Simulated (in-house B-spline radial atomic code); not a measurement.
Binding energies in the actinium ion Ac²⁺

NIST's tabulated ground configuration is [Rn] 7s1; each binding energy is the energy of the ion with one electron taken from that subshell, relaxed, less that of the parent. Method: Dirac-Kohn-Sham B3LYP, spherical fractional occupations, Fermi nucleus of rms radius 5.66974 fm. Calculated with a B-spline radial code for spherical atoms. Energies include first-order Breit, QED and recoil terms.

Caution: exact exchange at fractional occupations of open shells leaves self-interaction of up to several eV.

```json
{"subshell": "1s", "X-ray name": "K", "binding energy (eV)": "106998", "-ε (eV)": "106923.5", "relaxation (eV)": "-657.7"}
{"subshell": "2s", "X-ray name": "L1", "binding energy (eV)": "19801.9", "-ε (eV)": "19768.0", "relaxation (eV)": "-121.1"}
{"subshell": "2p1/2", "X-ray name": "L2", "binding energy (eV)": "19123.4", "-ε (eV)": "19049.2", "relaxation (eV)": "-159.3"}
{"subshell": "2p3/2", "X-ray name": "L3", "binding energy (eV)": "15884.1", "-ε (eV)": "15798.4", "relaxation (eV)": "-135.2"}
{"subshell": "3s", "X-ray name": "M1", "binding energy (eV)": "4973", "-ε (eV)": "4955.4", "relaxation (eV)": "-36.0"}
{"subshell": "3p1/2", "X-ray name": "M2", "binding energy (eV)": "4647.9", "-ε (eV)": "4626.3", "relaxation (eV)": "-39.2"}
{"subshell": "3p3/2", "X-ray name": "M3", "binding energy (eV)": "3910.1", "-ε (eV)": "3882.4", "relaxation (eV)": "-37.3"}
{"subshell": "3d3/2", "X-ray name": "M4", "binding energy (eV)": "3389.1", "-ε (eV)": "3350.6", "relaxation (eV)": "-45.1"}
{"subshell": "3d5/2", "X-ray name": "M5", "binding energy (eV)": "3237.5", "-ε (eV)": "3197.3", "relaxation (eV)": "-44.6"}
{"subshell": "4s", "X-ray name": "N1", "binding energy (eV)": "1263", "-ε (eV)": "1250.3", "relaxation (eV)": "-17.0"}
{"subshell": "4p1/2", "X-ray name": "N2", "binding energy (eV)": "1116", "-ε (eV)": "1102.8", "relaxation (eV)": "-17.1"}
{"subshell": "4p3/2", "X-ray name": "N3", "binding energy (eV)": "927.2", "-ε (eV)": "911.7", "relaxation (eV)": "-17.2"}
{"subshell": "4d3/2", "X-ray name": "N4", "binding energy (eV)": "689.9", "-ε (eV)": "673.5", "relaxation (eV)": "-17.3"}
{"subshell": "4d5/2", "X-ray name": "N5", "binding energy (eV)": "655.1", "-ε (eV)": "638.0", "relaxation (eV)": "-17.4"}
{"subshell": "4f5/2", "X-ray name": "N6", "binding energy (eV)": "343.7", "-ε (eV)": "325.5", "relaxation (eV)": "-17.8"}
{"subshell": "4f7/2", "X-ray name": "N7", "binding energy (eV)": "335.1", "-ε (eV)": "316.6", "relaxation (eV)": "-17.9"}
{"subshell": "5s", "X-ray name": "O1", "binding energy (eV)": "290.7", "-ε (eV)": "282.0", "relaxation (eV)": "-9.5"}
{"subshell": "5p1/2", "X-ray name": "O2", "binding energy (eV)": "234.4", "-ε (eV)": "225.9", "relaxation (eV)": "-9.2"}
{"subshell": "5p3/2", "X-ray name": "O3", "binding energy (eV)": "192", "-ε (eV)": "183.0", "relaxation (eV)": "-9.2"}
{"subshell": "5d3/2", "X-ray name": "O4", "binding energy (eV)": "108.7", "-ε (eV)": "100.3", "relaxation (eV)": "-8.4"}
{"subshell": "5d5/2", "X-ray name": "O5", "binding energy (eV)": "102.5", "-ε (eV)": "94.0", "relaxation (eV)": "-8.4"}
{"subshell": "6s", "X-ray name": "P1", "binding energy (eV)": "61.8", "-ε (eV)": "56.48", "relaxation (eV)": "-5.46"}
{"subshell": "6p1/2", "X-ray name": "P2", "binding energy (eV)": "45.23", "-ε (eV)": "40.30", "relaxation (eV)": "-5.01"}
{"subshell": "6p3/2", "X-ray name": "P3", "binding energy (eV)": "38.08", "-ε (eV)": "33.21", "relaxation (eV)": "-4.88"}
{"subshell": "7s", "X-ray name": "-", "binding energy (eV)": "17.31", "-ε (eV)": "14.71", "relaxation (eV)": "-2.62"}
```

Relaxation = -ε minus the binding energy without Breit, QED and recoil terms. With a density functional, K lines can miss by some tenths of a per cent, more in light atoms. For a density functional the relaxation so defined is negative, because -ε of a Kohn-Sham level is smaller than the binding energy.

Emission lines follow as differences of binding energies, with λ = 12398.42 eV·Å / E:

| line | holes | energy (eV) | wavelength (Å) |
| --- | --- | --- | --- |
| K-L3 | 1s → 2p3/2 | 91113.9 | 0.13608 |
| K-L2 | 1s → 2p1/2 | 87874.6 | 0.14109 |
| K-M3 | 1s → 3p3/2 | 103087.9 | 0.12027 |
| L3-M5 | 2p3/2 → 3d5/2 | 12646.6 | 0.98038 |
| L2-M4 | 2p1/2 → 3d3/2 | 15734.3 | 0.78799 |
| L1-M3 | 2s → 3p3/2 | 15891.8 | 0.78018 |
| L3-M1 | 2p3/2 → 3s | 10911.1 | 1.1363 |
| L2-N4 | 2p1/2 → 4d3/2 | 18433.5 | 0.6726 |
| M5-N7 | 3d5/2 → 4f7/2 | 2902.4 | 4.2718 |
| M4-N6 | 3d3/2 → 4f5/2 | 3045.4 | 4.0712 |

(1) What screening constant σ does Moseley's law, E = (3/4)·13.6057 eV·(Z - σ)², need for K-L3?

Moseley's non-relativistic formula needs a falling, then negative, screening constant for heavy elements, because relativity binds the 1s electron more strongly than the formula allows.

(2) What does it cost to remove both a 3s and a 3p3/2 electron?

(3) What does it cost to remove both a 3d5/2 and a 6p1/2 electron?

(4) What does it cost to remove both a 4p1/2 and a 6s electron?

## Answers

(1) σ = -5.49.

(2) 8966.2 eV, which is 83.11 eV more than the two single binding energies together.

(3) 3296.8 eV, which is 14.02 eV more than the two single binding energies together.

(4) 1192.8 eV, which is 15 eV more than the two single binding energies together.

Time and hardware: 38 timed runs behind this took 2.2 to 3.2 s of wall time each (median 2.5 s), on one thread (processor not recorded).
